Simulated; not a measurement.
Results of a calculation; reference values are marked as such.
Exchange energies: the exact (Fock) value of the Kohn-Sham orbitals and density-functional approximations, in hartree. Species: As4+ [Ar] 3d10 4s1; Tl69+ [Ne] 3s2; Bi [Hg] 6p3; Po23+ [Kr] 4d10 4f14 5s1; Ra2+ [Rn]. Code: a radial shooting solver on a logarithmic mesh with Libxc functionals. Model: non-relativistic Kohn-Sham, r2SCAN, spin-polarised, spherical densities, point nucleus; meta-GGA in the generalised Kohn-Sham scheme. Every spin shell is full or empty, so the densities are truly spherical. Functionals are evaluated on that one density, not self-consistently.

functional      As4+     Tl69+        Bi     Po23+      Ra2+
exact       -80.2423  -144.508  -366.194  -353.467  -401.146
LDA          -75.643   -133.60   -352.40   -339.37   -386.29
B88          -80.347   -144.46   -366.32   -353.39   -401.18
PBE          -79.952   -143.65   -364.84   -351.93   -399.57
revPBE       -80.129   -144.22   -365.14   -352.34   -399.89
PW86         -80.358   -144.93   -364.63   -351.82   -399.25
AM05         -76.062   -134.96   -353.09   -340.29   -387.01
B86b         -80.348   -144.51   -366.08   -353.15   -400.90
G96          -80.551   -144.71   -367.79   -354.82   -402.81
EV93         -80.408   -145.85   -364.18   -351.85   -398.76
TPSS         -80.245   -144.55   -364.51   -351.67   -399.15
Tao-Mo       -79.777   -143.85   -363.06   -350.19   -397.62
MVS          -80.306   -143.78   -366.45   -353.47   -401.29

Run times: 5 timed runs behind this took 0.14 to 0.44 s of wall time each (median 0.33 s), on one thread (processor not recorded).
